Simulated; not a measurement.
**Molecular dynamics of Cl4FHW**

Input file:

```yaml
crystal:
  periodic: [false, false, false]
  atoms:
    - { symbol: W, position_ang: [-0.122784, -1.2e-05, -0.168452] }
    - { symbol: H, position_ang: [0.262576, 4.0e-05, 1.483069] }
    - { symbol: F, position_ang: [1.753741, -2.0e-05, -0.123958] }
    - { symbol: Cl, position_ang: [-0.134818, 2.22434, 0.299359] }
    - { symbol: Cl, position_ang: [-2.385015, -9.0e-06, 0.008491] }
    - { symbol: Cl, position_ang: [-0.134821, -2.224363, 0.299361] }
    - { symbol: Cl, position_ang: [0.221121, 2.4e-05, -2.46787] }
basis:
  gaussian: { orbitals: def2-SVP }
hamiltonian:
  xc: pbe0
md:
  timestep: 0.25
  n_steps: 148
  ensemble: nve
  temperature: 500.0
  initial_velocities: maxwell_boltzmann
  seed: 131758
  masses: [{ species: H, mass: 10.0 }]
```

Command:

```bash
$ dft run input.yaml --threads 2 --pin off --max-ram 3072MiB --backend cpu --events-out ev --progress --plain --runs-dir out
```

It starts from a relaxed structure.

Output, in part (one step line in 2, the closing report, with atoms numbered from 0):

```
md step     0: t =     0.00 fs  T =   500.0 K  F+E_penalty+E_count = -54616.96469259 eV  E_kin = 0.323150 eV  conserved = -54616.64154260 eV  (34 SCF iters)
md step     2: t =     0.50 fs  T =   499.6 K  F+E_penalty+E_count = -54616.96442081 eV  E_kin = 0.322878 eV  conserved = -54616.64154260 eV  (40 SCF iters)
md step     4: t =     1.00 fs  T =   498.2 K  F+E_penalty+E_count = -54616.96355415 eV  E_kin = 0.322011 eV  conserved = -54616.64154273 eV  (40 SCF iters)
md step     6: t =     1.50 fs  T =   496.0 K  F+E_penalty+E_count = -54616.96209688 eV  E_kin = 0.320554 eV  conserved = -54616.64154260 eV  (40 SCF iters)
md step     8: t =     2.00 fs  T =   492.8 K  F+E_penalty+E_count = -54616.96005778 eV  E_kin = 0.318516 eV  conserved = -54616.64154226 eV  (40 SCF iters)
md step    10: t =     2.50 fs  T =   488.8 K  F+E_penalty+E_count = -54616.95744995 eV  E_kin = 0.315908 eV  conserved = -54616.64154204 eV  (40 SCF iters)
md step    12: t =     3.00 fs  T =   483.9 K  F+E_penalty+E_count = -54616.95428982 eV  E_kin = 0.312748 eV  conserved = -54616.64154175 eV  (40 SCF iters)
md step    14: t =     3.50 fs  T =   478.2 K  F+E_penalty+E_count = -54616.95059760 eV  E_kin = 0.309056 eV  conserved = -54616.64154138 eV  (40 SCF iters)
md step    16: t =     4.00 fs  T =   471.7 K  F+E_penalty+E_count = -54616.94639697 eV  E_kin = 0.304856 eV  conserved = -54616.64154097 eV  (40 SCF iters)
md step    18: t =     4.50 fs  T =   464.5 K  F+E_penalty+E_count = -54616.94171466 eV  E_kin = 0.300174 eV  conserved = -54616.64154046 eV  (40 SCF iters)
md step    20: t =     5.00 fs  T =   456.5 K  F+E_penalty+E_count = -54616.93658045 eV  E_kin = 0.295040 eV  conserved = -54616.64153996 eV  (40 SCF iters)
md step    22: t =     5.50 fs  T =   447.9 K  F+E_penalty+E_count = -54616.93102661 eV  E_kin = 0.289487 eV  conserved = -54616.64153943 eV  (40 SCF iters)
md step    24: t =     6.00 fs  T =   438.7 K  F+E_penalty+E_count = -54616.92508784 eV  E_kin = 0.283549 eV  conserved = -54616.64153898 eV  (40 SCF iters)
md step    26: t =     6.50 fs  T =   429.0 K  F+E_penalty+E_count = -54616.91880064 eV  E_kin = 0.277262 eV  conserved = -54616.64153848 eV  (40 SCF iters)
md step    28: t =     7.00 fs  T =   418.8 K  F+E_penalty+E_count = -54616.91220322 eV  E_kin = 0.270665 eV  conserved = -54616.64153783 eV  (40 SCF iters)
md step    30: t =     7.50 fs  T =   408.2 K  F+E_penalty+E_count = -54616.90533542 eV  E_kin = 0.263798 eV  conserved = -54616.64153720 eV  (40 SCF iters)
md step    32: t =     8.00 fs  T =   397.2 K  F+E_penalty+E_count = -54616.89823799 eV  E_kin = 0.256701 eV  conserved = -54616.64153655 eV  (40 SCF iters)
md step    34: t =     8.50 fs  T =   385.9 K  F+E_penalty+E_count = -54616.89095245 eV  E_kin = 0.249417 eV  conserved = -54616.64153590 eV  (40 SCF iters)
md step    36: t =     9.00 fs  T =   374.4 K  F+E_penalty+E_count = -54616.88352072 eV  E_kin = 0.241985 eV  conserved = -54616.64153524 eV  (35 SCF iters)
md step    38: t =     9.50 fs  T =   362.8 K  F+E_penalty+E_count = -54616.87598488 eV  E_kin = 0.234450 eV  conserved = -54616.64153460 eV  (40 SCF iters)
md step    40: t =    10.00 fs  T =   351.0 K  F+E_penalty+E_count = -54616.86838662 eV  E_kin = 0.226853 eV  conserved = -54616.64153381 eV  (40 SCF iters)
md step    42: t =    10.50 fs  T =   339.2 K  F+E_penalty+E_count = -54616.86076760 eV  E_kin = 0.219234 eV  conserved = -54616.64153318 eV  (40 SCF iters)
md step    44: t =    11.00 fs  T =   327.5 K  F+E_penalty+E_count = -54616.85316822 eV  E_kin = 0.211636 eV  conserved = -54616.64153256 eV  (40 SCF iters)
md step    46: t =    11.50 fs  T =   315.8 K  F+E_penalty+E_count = -54616.84562797 eV  E_kin = 0.204096 eV  conserved = -54616.64153197 eV  (40 SCF iters)
md step    48: t =    12.00 fs  T =   304.3 K  F+E_penalty+E_count = -54616.83818492 eV  E_kin = 0.196654 eV  conserved = -54616.64153140 eV  (40 SCF iters)
md step    50: t =    12.50 fs  T =   293.0 K  F+E_penalty+E_count = -54616.83087555 eV  E_kin = 0.189345 eV  conserved = -54616.64153085 eV  (40 SCF iters)
md step    52: t =    13.00 fs  T =   281.9 K  F+E_penalty+E_count = -54616.82373441 eV  E_kin = 0.182204 eV  conserved = -54616.64153034 eV  (40 SCF iters)
md step    54: t =    13.50 fs  T =   271.2 K  F+E_penalty+E_count = -54616.81679393 eV  E_kin = 0.175264 eV  conserved = -54616.64152986 eV  (36 SCF iters)
md step    56: t =    14.00 fs  T =   260.8 K  F+E_penalty+E_count = -54616.81008422 eV  E_kin = 0.168555 eV  conserved = -54616.64152943 eV  (40 SCF iters)
md step    58: t =    14.50 fs  T =   250.8 K  F+E_penalty+E_count = -54616.80363280 eV  E_kin = 0.162104 eV  conserved = -54616.64152904 eV  (40 SCF iters)
md step    60: t =    15.00 fs  T =   241.3 K  F+E_penalty+E_count = -54616.79746445 eV  E_kin = 0.155936 eV  conserved = -54616.64152870 eV  (31 SCF iters)
md step    62: t =    15.50 fs  T =   232.2 K  F+E_penalty+E_count = -54616.79160110 eV  E_kin = 0.150073 eV  conserved = -54616.64152840 eV  (31 SCF iters)
md step    64: t =    16.00 fs  T =   223.6 K  F+E_penalty+E_count = -54616.78606163 eV  E_kin = 0.144533 eV  conserved = -54616.64152815 eV  (32 SCF iters)
md step    66: t =    16.50 fs  T =   215.6 K  F+E_penalty+E_count = -54616.78086179 eV  E_kin = 0.139334 eV  conserved = -54616.64152794 eV  (32 SCF iters)
md step    68: t =    17.00 fs  T =   208.1 K  F+E_penalty+E_count = -54616.77601416 eV  E_kin = 0.134486 eV  conserved = -54616.64152779 eV  (32 SCF iters)
md step    70: t =    17.50 fs  T =   201.1 K  F+E_penalty+E_count = -54616.77152806 eV  E_kin = 0.130000 eV  conserved = -54616.64152770 eV  (33 SCF iters)
md step    72: t =    18.00 fs  T =   194.8 K  F+E_penalty+E_count = -54616.76740955 eV  E_kin = 0.125882 eV  conserved = -54616.64152765 eV  (32 SCF iters)
md step    74: t =    18.50 fs  T =   189.0 K  F+E_penalty+E_count = -54616.76366147 eV  E_kin = 0.122134 eV  conserved = -54616.64152766 eV  (32 SCF iters)
md step    76: t =    19.00 fs  T =   183.7 K  F+E_penalty+E_count = -54616.76028348 eV  E_kin = 0.118756 eV  conserved = -54616.64152768 eV  (36 SCF iters)
md step    78: t =    19.50 fs  T =   179.1 K  F+E_penalty+E_count = -54616.75727220 eV  E_kin = 0.115744 eV  conserved = -54616.64152778 eV  (32 SCF iters)
md step    80: t =    20.00 fs  T =   175.0 K  F+E_penalty+E_count = -54616.75462125 eV  E_kin = 0.113093 eV  conserved = -54616.64152793 eV  (31 SCF iters)
md step    82: t =    20.50 fs  T =   171.4 K  F+E_penalty+E_count = -54616.75232139 eV  E_kin = 0.110793 eV  conserved = -54616.64152801 eV  (31 SCF iters)
md step    84: t =    21.00 fs  T =   168.4 K  F+E_penalty+E_count = -54616.75036109 eV  E_kin = 0.108833 eV  conserved = -54616.64152824 eV  (40 SCF iters)
md step    86: t =    21.50 fs  T =   165.9 K  F+E_penalty+E_count = -54616.74872615 eV  E_kin = 0.107198 eV  conserved = -54616.64152849 eV  (39 SCF iters)
md step    88: t =    22.00 fs  T =   163.8 K  F+E_penalty+E_count = -54616.74740037 eV  E_kin = 0.105872 eV  conserved = -54616.64152878 eV  (39 SCF iters)
md step    90: t =    22.50 fs  T =   162.2 K  F+E_penalty+E_count = -54616.74636574 eV  E_kin = 0.104837 eV  conserved = -54616.64152908 eV  (40 SCF iters)
md step    92: t =    23.00 fs  T =   161.0 K  F+E_penalty+E_count = -54616.74560279 eV  E_kin = 0.104073 eV  conserved = -54616.64152941 eV  (40 SCF iters)
md step    94: t =    23.50 fs  T =   160.2 K  F+E_penalty+E_count = -54616.74509084 eV  E_kin = 0.103561 eV  conserved = -54616.64152975 eV  (40 SCF iters)
md step    96: t =    24.00 fs  T =   159.8 K  F+E_penalty+E_count = -54616.74480823 eV  E_kin = 0.103278 eV  conserved = -54616.64152995 eV  (36 SCF iters)
md step    98: t =    24.50 fs  T =   159.7 K  F+E_penalty+E_count = -54616.74473334 eV  E_kin = 0.103203 eV  conserved = -54616.64153031 eV  (40 SCF iters)
md step   100: t =    25.00 fs  T =   159.9 K  F+E_penalty+E_count = -54616.74484396 eV  E_kin = 0.103313 eV  conserved = -54616.64153066 eV  (40 SCF iters)
md step   102: t =    25.50 fs  T =   160.3 K  F+E_penalty+E_count = -54616.74511832 eV  E_kin = 0.103587 eV  conserved = -54616.64153100 eV  (40 SCF iters)
md step   104: t =    26.00 fs  T =   160.9 K  F+E_penalty+E_count = -54616.74553521 eV  E_kin = 0.104004 eV  conserved = -54616.64153133 eV  (40 SCF iters)
md step   106: t =    26.50 fs  T =   161.8 K  F+E_penalty+E_count = -54616.74607443 eV  E_kin = 0.104543 eV  conserved = -54616.64153167 eV  (40 SCF iters)
md step   108: t =    27.00 fs  T =   162.7 K  F+E_penalty+E_count = -54616.74671690 eV  E_kin = 0.105185 eV  conserved = -54616.64153195 eV  (39 SCF iters)
md step   110: t =    27.50 fs  T =   163.9 K  F+E_penalty+E_count = -54616.74744517 eV  E_kin = 0.105913 eV  conserved = -54616.64153221 eV  (40 SCF iters)
md step   112: t =    28.00 fs  T =   165.1 K  F+E_penalty+E_count = -54616.74824368 eV  E_kin = 0.106711 eV  conserved = -54616.64153260 eV  (40 SCF iters)
md step   114: t =    28.50 fs  T =   166.4 K  F+E_penalty+E_count = -54616.74909828 eV  E_kin = 0.107565 eV  conserved = -54616.64153279 eV  (40 SCF iters)
md step   116: t =    29.00 fs  T =   167.8 K  F+E_penalty+E_count = -54616.74999743 eV  E_kin = 0.108464 eV  conserved = -54616.64153295 eV  (40 SCF iters)
md step   118: t =    29.50 fs  T =   169.3 K  F+E_penalty+E_count = -54616.75093158 eV  E_kin = 0.109399 eV  conserved = -54616.64153307 eV  (40 SCF iters)
md step   120: t =    30.00 fs  T =   170.8 K  F+E_penalty+E_count = -54616.75189335 eV  E_kin = 0.110360 eV  conserved = -54616.64153315 eV  (40 SCF iters)
md step   122: t =    30.50 fs  T =   172.3 K  F+E_penalty+E_count = -54616.75287752 eV  E_kin = 0.111344 eV  conserved = -54616.64153321 eV  (40 SCF iters)
md step   124: t =    31.00 fs  T =   173.8 K  F+E_penalty+E_count = -54616.75388091 eV  E_kin = 0.112348 eV  conserved = -54616.64153323 eV  (40 SCF iters)
md step   126: t =    31.50 fs  T =   175.4 K  F+E_penalty+E_count = -54616.75490222 eV  E_kin = 0.113369 eV  conserved = -54616.64153322 eV  (40 SCF iters)
md step   128: t =    32.00 fs  T =   177.0 K  F+E_penalty+E_count = -54616.75594182 eV  E_kin = 0.114409 eV  conserved = -54616.64153319 eV  (39 SCF iters)
md step   130: t =    32.50 fs  T =   178.7 K  F+E_penalty+E_count = -54616.75700146 eV  E_kin = 0.115468 eV  conserved = -54616.64153315 eV  (40 SCF iters)
md step   132: t =    33.00 fs  T =   180.3 K  F+E_penalty+E_count = -54616.75808398 eV  E_kin = 0.116551 eV  conserved = -54616.64153309 eV  (40 SCF iters)
md step   134: t =    33.50 fs  T =   182.1 K  F+E_penalty+E_count = -54616.75919294 eV  E_kin = 0.117660 eV  conserved = -54616.64153302 eV  (36 SCF iters)
md step   136: t =    34.00 fs  T =   183.8 K  F+E_penalty+E_count = -54616.76033226 eV  E_kin = 0.118799 eV  conserved = -54616.64153295 eV  (39 SCF iters)
md step   138: t =    34.50 fs  T =   185.6 K  F+E_penalty+E_count = -54616.76150581 eV  E_kin = 0.119973 eV  conserved = -54616.64153289 eV  (40 SCF iters)
md step   140: t =    35.00 fs  T =   187.5 K  F+E_penalty+E_count = -54616.76271702 eV  E_kin = 0.121184 eV  conserved = -54616.64153284 eV  (40 SCF iters)
md step   142: t =    35.50 fs  T =   189.4 K  F+E_penalty+E_count = -54616.76396855 eV  E_kin = 0.122436 eV  conserved = -54616.64153281 eV  (39 SCF iters)
md step   144: t =    36.00 fs  T =   191.4 K  F+E_penalty+E_count = -54616.76526188 eV  E_kin = 0.123729 eV  conserved = -54616.64153280 eV  (40 SCF iters)
md step   146: t =    36.50 fs  T =   193.5 K  F+E_penalty+E_count = -54616.76659701 eV  E_kin = 0.125064 eV  conserved = -54616.64153281 eV  (39 SCF iters)
md step   148: t =    37.00 fs  T =   195.6 K  F+E_penalty+E_count = -54616.76797221 eV  E_kin = 0.126439 eV  conserved = -54616.64153286 eV  (36 SCF iters)
Total energy: -54616.76802365 eV, -2007.1292042940 hartree
Atom 0 at    -0.145053    -0.000581    -0.204487 Å, force    -0.118648     0.518858     0.114069 eV/Å
Atom 1 at     0.260506    -0.072723     1.379409 Å, force     0.266063     0.134806     0.837445 eV/Å
Atom 2 at     1.729232     0.155124    -0.124510 Å, force     0.253823    -0.530044    -0.014417 eV/Å
Atom 3 at    -0.029631     2.233695     0.349946 Å, force    -0.671018    -0.361762    -0.077586 eV/Å
Atom 4 at    -2.390556    -0.097136     0.084772 Å, force    -0.126174     0.618487    -0.121841 eV/Å
Atom 5 at    -0.192163    -2.201751     0.373616 Å, force     0.441457    -0.205817    -0.295194 eV/Å
Atom 6 at     0.308019     0.005513    -2.452585 Å, force    -0.045502    -0.174528    -0.442476 eV/Å
Dipole moment:    -0.306240    -0.068506     0.013722 e Å
```

All steps were run. The conserved energy stayed within 0.0022 meV per atom of its start (net change 0.0014 meV per atom), so the integration is sound. A run of 0.037 ps of so small a system gives no equilibrium averages.

The same pairs are bonded in the first frame and the last. Pairs count as bonded within 1.25 times the sum of covalent radii (0.12 Å more for H–H).

Last frame:

```xyz
7
Properties=species:S:1:pos:R:3
W -0.145 -0.001 -0.204
H 0.261 -0.073 1.379
F 1.729 0.155 -0.124
Cl -0.030 2.234 0.350
Cl -2.391 -0.097 0.085
Cl -0.192 -2.202 0.374
Cl 0.308 0.005 -2.453
```

Time of the run: 16 min on 2 threads of Arm Neoverse V2, on a shared host, peak memory 0.35 GiB.
